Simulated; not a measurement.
Ideal-gas functions of C2H3FSi (`FC1=C[SiH2]1`) at 500 K and 1 bar, from a frequency run at PBE0-D4/def2-TZVP.

Molar mass 74.13 g/mol, point group Cs (symmetry number 1), electronic degeneracy 1, moments of inertia 29.714, 119.361, 143.071 u Å². Harmonic wavenumbers (cm⁻¹, unscaled): 349, 363, 551, 657, 664, 688, 757, 855, 980, 1012, 1217, 1688, 2229, 2235, 3237.

Use S(trans) = R[1.5 ln M + 2.5 ln T − 1.1517]; rotational temperatures θ = 24.2544 K / I; S(rot) = R[ln(√π/σ · √(T³/θAθBθC)) + 1.5]; for each mode x = 1.438777 ν̃/T, S = R[x/(eˣ − 1) − ln(1 − e⁻ˣ)] and H = RT x/(eˣ − 1); 1 cm⁻¹ = 0.0119627 kJ/mol; R = 8.31446 J/(mol·K).

Problem. By hand: the entropy, in J/(mol·K).

Solution. Translation 173.3. Rotation: θ = 0.8163, 0.2032, 0.1695 K, giving 109.6. Vibration, mode by mode: 8.62, 8.32, 5.30, 4.16, 4.09, 3.87, 3.31, 2.65, 2.00, 1.86, 1.16, 0.38, 0.10, 0.10, 0.01, in all 45.9. Electronic 0.0. Sum 328.8 J/(mol·K).

Problem. By hand: H − E and G − E in kJ/mol, counted from the electronic energy.

Solution. Zero-point energy ½ × 17482 × 0.0119627 = 104.6; thermal vibration 14.8; translation, rotation and pV give 4 RT = 16.6. H − E = 136.0 kJ/mol, and G − E = 136.0 − 500 × 328.8/1000 = -28.4 kJ/mol.

Vibration gives 14 % of the entropy.

Wall-clock times of runs on this molecule (7 atoms): PBE0-D4/def2-TZVP relaxation, 17 s; PBE0-D4/def2-TZVP vibrational analysis, 51 s. They ran on 2 threads of Arm Neoverse V1. The hosts were shared, so the times are rough. The program was a development build.
